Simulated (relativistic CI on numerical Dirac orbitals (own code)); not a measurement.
# Electric-dipole transitions in Ra68+

These numbers are calculated, not measured: Dirac-Coulomb-Breit CI, separate exchange-only KLI orbitals for each configuration, QED by a radiative potential, unscaled Slater integrals (own radial code, finite nucleus).

Configuration list (outside the closed core [Ne]): 3s²3p⁶3d², 3s²3p⁵3d³, 3s3p⁶3d³, 3s²3p⁶3d4s, 3s²3p⁶3d4p, 3s²3p⁶3d4d, 3s²3p⁵3d²4s, 3s²3p⁶3d4f, 3s²3p⁵3d²4p, 3s²3p⁵3d²4d, 3s²3p⁶4s², 3s3p⁶3d²4s, 3s²3p⁶4s4p, 3p⁶3d³4p, 3s3p⁶3d²4p, 3s²3p⁶3d5s, 3s²3p⁶3d5d, 3s²3p⁶3d5g, 3p⁶3d⁴, 3p⁵3d⁵, 3p⁵3d⁴4s, 3p⁶3d³4s, 3p⁵3d³4s², 3s²3p⁶4s4d, 3s²3p⁵4s²4d, 3s²3p⁶4p², 3s²3p⁵4s4p², 3s3p⁶3d4s², 3s3p⁶4s²4p, 3s3p⁶4s²4d. Double excitations out of closed p, d and f shells are left out; levels of such configurations are missing from the list, as are those of other unlisted configurations, and high levels can miss mixing partners. These lack a partner that the ground configuration has and come out too high: 3s²3p⁵3d²4p, 3s²3p⁵3d²4d.

```tsv
λ vac (Å)	Lower	Upper	A (s⁻¹)	gf	Branching (%)
3.5627	3s²3p⁶3d² ¹G4 [5]	3s²3p⁵3d²4s ¹G°4 [284]	5.42e+13	9.29e-01	98.3
3.5742	3s²3p⁶3d² ³F2 [1]	3s²3p⁵3d²4s ³G°3 [207]	7.19e+13	9.64e-01	99.8
3.5771	3s²3p⁶3d² ³F2 [1]	3s²3p⁵3d²4s ³F°2 [206]	6.05e+13	5.81e-01	99.7
3.5790	3s²3p⁶3d² ³F3 [3]	3s²3p⁵3d²4s ³G°4 [252]	5.93e+13	1.03e+00	98.0
3.5840	3s²3p⁶3d² ³F4 [7]	3s²3p⁵3d²4s ³G°5 [367]	4.75e+13	1.01e+00	99.6
3.5850	3s²3p⁶3d² ¹G4 [5]	3s²3p⁵3d²4s ¹H°5 [265]	5.40e+13	1.14e+00	99.7
10.259	3s²3p⁶3d² ³F2 [1]	3s²3p⁵3d³ ³D°1 [83]	2.04e+13	9.64e-01	72.8
10.354	3s²3p⁶3d² ³F3 [3]	3s²3p⁵3d³ ³F°3 [91]	7.97e+12	8.96e-01	47.6
10.366	3s²3p⁶3d² ³P2 [4]	3s²3p⁵3d³ ³S°1 [93]	1.75e+13	8.48e-01	72.5
10.372	3s²3p⁶3d² ¹G4 [5]	3s²3p⁵3d³ ¹F°3 [95]	1.57e+13	1.78e+00	91.9
10.420	3s²3p⁶3d² ³P1 [6]	3s²3p⁵3d³ ³D°2 [94]	1.20e+13	9.77e-01	69.5
10.421	3s²3p⁶3d² ³F3 [3]	3s²3p⁵3d³ ³D°2 [90]	1.54e+13	1.25e+00	92.3
10.455	3s²3p⁶3d² ¹G4 [5]	3s²3p⁵3d³ ¹G°4 [92]	1.81e+13	2.66e+00	80.4
10.468	3s²3p⁶3d² ³F4 [7]	3s²3p⁵3d³ ³D°3 [111]	1.03e+13	1.18e+00	68.5
10.470	3s²3p⁶3d² ³P2 [4]	3s²3p⁵3d³ ³F°3 [91]	8.67e+12	9.97e-01	51.8
10.511	3s²3p⁶3d² ³F4 [7]	3s²3p⁵3d³ ³F°4 [110]	1.35e+13	2.01e+00	99.9
10.515	3s²3p⁶3d² ³F4 [7]	3s²3p⁵3d³ ³G°5 [109]	1.28e+13	2.34e+00	99.7
10.669	3s²3p⁶3d² ³F2 [1]	3s²3p⁵3d³ ³F°2 [82]	1.13e+13	9.61e-01	99.9
11.240	3s²3p⁵3d³ ³H°6 [19]	3s3p⁶3d³ ³G5 [120]	1.28e+13	2.67e+00	59.4
11.301	3s²3p⁵3d³ ³F°3 [12]	3s3p⁶3d³ ³D2 [97]	1.48e+13	1.42e+00	68.4
11.323	3s²3p⁵3d³ ⁵G°4 [15]	3s3p⁶3d³ ⁵F3 [116]	1.14e+13	1.53e+00	53.3
21.301	3s²3p⁶3d² ³F3 [3]	3s²3p⁵3d³ ³F°3 [62]	1.72e+12	8.18e-01	63.0
21.403	3s²3p⁶3d² ¹G4 [5]	3s²3p⁵3d³ ¹F°3 [69]	2.74e+12	1.32e+00	95.9
21.419	3s²3p⁶3d² ³F4 [7]	3s²3p⁵3d³ ³D°3 [79]	2.84e+12	1.37e+00	92.3
21.537	3s²3p⁶3d² ³F3 [3]	3s²3p⁵3d³ ³D°2 [60]	2.01e+12	6.98e-01	85.1
21.697	3s²3p⁶3d² ³F2 [1]	3s²3p⁵3d³ ³F°2 [33]	2.36e+12	8.31e-01	99.4
21.791	3s²3p⁶3d² ¹G4 [5]	3s²3p⁵3d³ ¹G°4 [65]	2.67e+12	1.71e+00	89.1
21.814	3s²3p⁶3d² ³F2 [1]	3s²3p⁵3d³ ³G°3 [32]	1.73e+12	8.64e-01	98.9
22.053	3s²3p⁶3d² ³F4 [7]	3s²3p⁵3d³ ³F°4 [77]	2.40e+12	1.57e+00	98.7
22.583	3s²3p⁶3d² ¹G4 [5]	3s²3p⁵3d³ ¹H°5 [58]	9.62e+11	8.09e-01	99.2
```

Terms are leading LS components. Brackets give the number of a level in order of energy, since labels repeat. The list gives strong lines, with weight on those to low levels, without lines whose two gauges differ by over a factor of 2.5, among the lowest 400 of 2053 levels, so that lines to higher ones, which can be the strongest, are missing. Levels whose partners in the same complex of configurations lie outside the list can be far off, and so can their lines. Rates are taken at the computed energies, electric ones in the length gauge.

At this charge energies of transitions that change n are usually good to better than 1 %, and those within a shell (Δn = 0) to a few per cent.

LS names give the leading component of a level, which can be under half, so a name can repeat, a term be missing and a line seem to break the LS rules.

Cost: the calculation behind this took 4.6 s (wall time) on one thread of Arm Neoverse N1. The host was shared with other jobs.
